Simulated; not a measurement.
Someone meant to run the program with BLYP/STO-3G on C3H10O3Sn, charge +1, doublet, at the geometry of the source list (a state made from the parent by changing its charge; the spin is typed, not shown lowest) (all electrons, no relativity).

Input for the program:
Input:
```yaml
crystal:
  periodic: [false, false, false]
  atoms:
    - {symbol: C, position_ang: [-1.06780000, -1.50970000, -0.60420000]}
    - {symbol: C, position_ang: [-1.05330000, -0.20420000, 0.15260000]}
    - {symbol: C, position_ang: [-1.64180000, 0.94380000, -0.63140000]}
    - {symbol: Sn, position_ang: [1.05710000, 0.27300000, 0.71610000]}
    - {symbol: O, position_ang: [2.25900000, -0.03880000, -0.85760000]}
    - {symbol: O, position_ang: [1.84290000, -0.86720000, 2.13940000]}
    - {symbol: O, position_ang: [1.48370000, 2.14480000, 1.24820000]}
    - {symbol: H, position_ang: [-0.51280000, -1.42520000, -1.53370000]}
    - {symbol: H, position_ang: [-0.63560000, -2.31580000, -0.01500000]}
    - {symbol: H, position_ang: [-2.09830000, -1.77410000, -0.84040000]}
    - {symbol: H, position_ang: [-1.54900000, -0.30860000, 1.12010000]}
    - {symbol: H, position_ang: [-2.69330000, 0.73690000, -0.82900000]}
    - {symbol: H, position_ang: [-1.13410000, 1.06360000, -1.58610000]}
    - {symbol: H, position_ang: [-1.57950000, 1.87960000, -0.07820000]}
    - {symbol: H, position_ang: [3.17060000, 0.20830000, -0.71270000]}
    - {symbol: H, position_ang: [2.45990000, -1.52100000, 1.80480000]}
    - {symbol: H, position_ang: [1.69250000, 2.71460000, 0.50700000]}
basis:
  gaussian:
    orbitals: STO-3G
hamiltonian:
  xc: blyp
total_charge: 1.5
magnetization: {spin_polarized: true, initial_magnetization: 1}
```

Output, abridged:

```
Error: invalid value for `total_charge`: a molecule in open space takes a whole number
```

Task: Find the mistake and give the fix.

Result: The charge isn't a whole number. The program stops before any SCF cycle: `Error: invalid value for 'total_charge': a molecule in open space takes a whole number`. Mend: a whole number.
```diff
   xc: blyp
-total_charge: 1.5
+total_charge: 1
 magnetization: {spin_polarized: true, initial_magnetization: 1}
```
The mended run converges to -6306.25903 Eh.
